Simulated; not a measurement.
Reactions of CH3BClFS (`CSB(F)Cl`).

Program: an electronic-structure code. Geometries: PBE0-D4/def2-TZVP. ΔE: electronic, gas phase. CCSD(T)/CBS is the MP2 limit (def2-TZVPP, def2-QZVPP) plus CCSD(T) − MP2 in def2-TZVPP, frozen cores. This one scheme is used for every species. Functionals use def2-TZVPP. def2 core potentials past Kr. For Ge, Te outer-core shells are correlated without core-valence functions, which leaves a few kJ/mol of doubt a bond. Scalar relativity is left out up to krypton. Each species was taken in one conformer, which may not be the lowest.

```json
{"reaction": "`CSB(F)Cl` + `F[SiH](S)[GeH3]` → `F[B](Cl)[GeH3]` + `CS[SiH](F)S`", "MP2/CBS(def2) (kJ/mol)": "25", "CCSD/CBS(def2) (kJ/mol)": "26", "PBE-D4 (kJ/mol)": "35", "ωB97M-V (kJ/mol)": "28", "CCSD(T)/CBS(def2) (kJ/mol)": "26"}
{"reaction": "`CSB(F)Cl` + `CC(C)N` → `CC(C)NB(F)Cl` + CH₃SH", "MP2/CBS(def2) (kJ/mol)": "-53", "CCSD/CBS(def2) (kJ/mol)": "-59", "PBE-D4 (kJ/mol)": "-48", "ωB97M-V (kJ/mol)": "-58", "CCSD(T)/CBS(def2) (kJ/mol)": "-56"}
{"reaction": "`CSB(F)Cl` + `[F][GeH2][CH2]Cl` → `C[CH](Cl)[GeH2][F]` + `FB(S)Cl`", "MP2/CBS(def2) (kJ/mol)": "-23", "CCSD/CBS(def2) (kJ/mol)": "-22", "PBE-D4 (kJ/mol)": "-18", "ωB97M-V (kJ/mol)": "-20", "CCSD(T)/CBS(def2) (kJ/mol)": "-22"}
{"reaction": "`CSB(F)Cl` + `[GeH3][TeH]` → `C[Te][GeH3]` + `FB(S)Cl`", "MP2/CBS(def2) (kJ/mol)": "-17", "CCSD/CBS(def2) (kJ/mol)": "-13", "PBE-D4 (kJ/mol)": "-8", "ωB97M-V (kJ/mol)": "-8", "CCSD(T)/CBS(def2) (kJ/mol)": "-14"}
{"reaction": "`CSB(F)Cl` + `OC(F)(F)F` → `FB(Cl)OC(F)(F)F` + CH₃SH", "MP2/CBS(def2) (kJ/mol)": "-22", "CCSD/CBS(def2) (kJ/mol)": "-33", "PBE-D4 (kJ/mol)": "-16", "ωB97M-V (kJ/mol)": "-31", "CCSD(T)/CBS(def2) (kJ/mol)": "-29"}
{"reaction": "`CSB(F)Cl` + `F[SiH]([SiH3])S` → `FB(S)Cl` + `CS[SiH](F)[SiH3]`", "MP2/CBS(def2) (kJ/mol)": "7", "CCSD/CBS(def2) (kJ/mol)": "7", "PBE-D4 (kJ/mol)": "7", "ωB97M-V (kJ/mol)": "7", "CCSD(T)/CBS(def2) (kJ/mol)": "7"}
```

Largest T1 diagnostic: 0.013, for `F[B](Cl)[GeH3]`.

Wall times of runs on species here (5 to 15 atoms): PBE-D4/def2-TZVPP single point (16 runs), 0.4 to 4.9 s each on 2 to 4 threads, plus one NVIDIA H100 GPU for one of the runs; PBE0-D4/def2-TZVP vibrational analysis (11 runs), 7.5 s to 3.5 min each on 2 to 4 threads, plus one NVIDIA H100 GPU for one of the runs. They ran on various AMD EPYC, Arm Neoverse and Intel Xeon processors (where recorded). Some hosts and some GPUs were shared, so the times are rough. The program was a development build.
